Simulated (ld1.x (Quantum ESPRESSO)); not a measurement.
## PBE ultrasoft dataset for iodine (I), scalar-relativistic all-electron reference.

- Element: I
- Generator: ld1.x (Quantum ESPRESSO) 7.5
- Type: ultrasoft
- Functional: PBE
- Relativity: scalar-relativistic
- Frozen core: [Kr]
- Valence charge: 17
- Reference configuration: 4d10 5s2 5p5
- Partial waves: 5s (bound): rcut 0.65, rcutus 0.90 bohr; 5s channel at -0.75 Ry: rcut 0.65, rcutus 0.90 bohr; 5p (bound): rcut 1.65, rcutus 2.20 bohr; 5p channel at 1 Ry: rcut 1.65, rcutus 2.20 bohr; 4d (bound): rcut 0.80, rcutus 0.95 bohr; 4d channel at -2.9 Ry: rcut 0.80, rcutus 0.95 bohr; 4f channel at -0.2 Ry: rcut 1.80, rcutus 2.50 bohr
- Local potential: all-electron potential smoothed inside 1.45 bohr (lloc = -2)
- Core correction: none
- Augmentation charge: PSQ, inside the norm-conserving radii

All-electron outer shells of the reference configuration (PBE, scalar-relativistic, ld1.x):

| shell | level (eV) | outermost node (bohr) | outermost maximum (bohr) |
| --- | --- | --- | --- |
| 4s | -180.60 | 0.37 | 0.68 |
| 4p | -127.57 | 0.37 | 0.72 |
| 4d | -50.28 | 0.35 | 0.78 |
| 5s | -17.41 | 0.88 | 1.70 |
| 5p | -7.09 | 0.96 | 2.02 |

(1) Does the generator finish with these settings?

Results:

(1) No. ld1.x (Quantum ESPRESSO) 7.5 stopped with "run_pseudo: Errors in PS-KS equation": the pseudo-atom solver did not find the valence states with the expected number of nodes, which is the usual sign of a ghost state. Before that it printed "Warning: n=1, l=0 expected 0 nodes, found 1".

Cost: the calculation behind this lasted 0.78 s of wall time on one thread (processor not recorded).
